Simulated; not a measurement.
Results of a calculation; reference values are marked as such.
Species: Cs IV. Configuration: [Kr] 4d10 5s2 5p4.

Code: a radial shooting solver on a logarithmic mesh with Libxc functionals. Model: scalar-relativistic Kohn-Sham, BP86, spin-polarised, spherical densities, point nucleus; open shells are filled with parallel spins first (spin-orbit coupling, left out, can overturn this in heavy ions).

Energy parts (eV):
| part | energy |
|---|---|
| total | -211867.17 |
| kinetic | 223237.44 |
| electron-nucleus | -511148.08 |
| Hartree | 81278.75 |
| exchange-correlation | -5235.27 |

Orbitals (lengths in bohr, moments of r in powers of bohr):
| orbital | occ. | eigenvalue (eV) | <r^2> |
|---|---|---|---|
| 1s up | 1 | -35836.74 | 0.0009248 |
| 1s down | 1 | -35836.63 | 0.0009248 |
| 2s up | 1 | -5646.701 | 0.01483 |
| 2s down | 1 | -5646.649 | 0.01483 |
| 2p up | 3 | -5068.488 | 0.01177 |
| 2p down | 3 | -5068.399 | 0.01177 |
| 3s up | 1 | -1197.789 | 0.1022 |
| 3s down | 1 | -1197.698 | 0.1021 |
| 3p up | 3 | -1011.727 | 0.1023 |
| 3p down | 3 | -1011.623 | 0.1022 |
| 3d up | 5 | -738.6093 | 0.08838 |
| 3d down | 5 | -738.5099 | 0.08838 |
| 4s up | 1 | -250.1684 | 0.5441 |
| 4s down | 1 | -249.9590 | 0.5439 |
| 4p up | 3 | -190.6490 | 0.6213 |
| 4p down | 3 | -190.4317 | 0.6204 |
| 4d up | 5 | -104.0176 | 0.8112 |
| 4d down | 5 | -103.7106 | 0.8058 |
| 5s up | 1 | -54.8881 | 3.127 |
| 5s down | 1 | -53.2441 | 3.119 |
| 5p up | 3 | -40.4212 | 4.091 |
| 5p down | 1 | -38.7186 | 4.135 |
| 5d up | 0 | -21.8950 | 7.436 |
| 5d down | 0 | -20.5483 | 7.909 |
| 4f up | 0 | -19.0327 | 3.172 |
| 6s up | 0 | -18.9684 | 14.61 |
| 6s down | 0 | -18.4228 | 15.23 |
| 4f down | 0 | -18.0134 | 3.125 |

The highest occupied level is 5p down at -38.719 eV. Summed over all electrons, <r^2> = 37.35 bohr^2, which gives a Langevin (diamagnetic) susceptibility term of -29.6 x 10^-6 cm^3/mol.

The run behind this took 0.35 s on one thread of Arm Neoverse N1. The host was shared with other jobs, which can slow a run.
